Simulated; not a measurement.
Species: As+. Configuration: [Ar] 3d9.75 4s2 4p2 4d0.25 (fractional occupations, a model configuration).

All-electron calculation, Dirac Kohn-Sham, PBE, spin-unpolarised, spherical densities, finite nucleus; open shells fill j = l - 1/2 first; Fermi nuclear charge, rms radius 4.0968 fm. Program: a radial shooting solver on a logarithmic mesh with Libxc functionals.

Energy parts (eV):
part                       energy
total                  -61501.796
kinetic                 62891.144
electron-nucleus      -148044.077
Hartree                 25916.510
exchange-correlation    -2265.374

Orbitals (lengths in bohr, moments of r in powers of bohr; <r^-3> diverges for s and p1/2):
| orbital | occ. | eigenvalue (eV) | <r^4> | <r^2> | <r^-3> | <r> |
|---|---|---|---|---|---|---|
| 1s1/2 | 2 | -11729.82 | 0.00001999 | 0.002786 | - | 0.04550 |
| 2s1/2 | 2 | -1500.492 | 0.004067 | 0.04842 | - | 0.2025 |
| 2p1/2 | 2 | -1342.083 | 0.002836 | 0.03746 | - | 0.1747 |
| 2p3/2 | 4 | -1305.522 | 0.003041 | 0.03893 | 1064 | 0.1784 |
| 3s1/2 | 2 | -203.9515 | 0.2705 | 0.4108 | - | 0.5970 |
| 3p1/2 | 2 | -150.6987 | 0.3248 | 0.4347 | - | 0.6082 |
| 3p3/2 | 4 | -145.6474 | 0.3476 | 0.4497 | 148.3 | 0.6187 |
| 3d3/2 | 4 | -54.5749 | 0.7239 | 0.5608 | 17.54 | 0.6674 |
| 3d5/2 | 5.75 | -53.8343 | 0.7443 | 0.5684 | 17.02 | 0.6720 |
| 4s1/2 | 2 | -24.8483 | 23.94 | 3.876 | - | 1.842 |
| 4p1/2 | 2 | -14.7385 | 55.62 | 5.736 | - | 2.225 |
| 4p3/2 | 0 | -14.3778 | 59.28 | 5.924 | 10.65 | 2.262 |
| 5s1/2 | 0 | -5.5035 | 1340 | 29.94 | - | 5.151 |
| 4d3/2 | 0.25 | -3.8345 | 1217 | 25.71 | 0.3062 | 4.643 |
| 4d5/2 | 0 | -3.8222 | 1233 | 25.89 | 0.2993 | 4.661 |
| 5p1/2 | 0 | -3.6903 | 3443 | 48.08 | - | 6.527 |
| 5p3/2 | 0 | -3.6436 | 3588 | 49.13 | 1.389 | 6.599 |

The highest occupied level is 4d3/2 at -3.835 eV. The configuration is held as typed, so some empty levels lie below it. The density falls to 0.001 e/bohr^3 at r = 4.02 bohr.

Cost: the calculation behind this needed 0.13 s of wall time on one thread (processor not recorded).
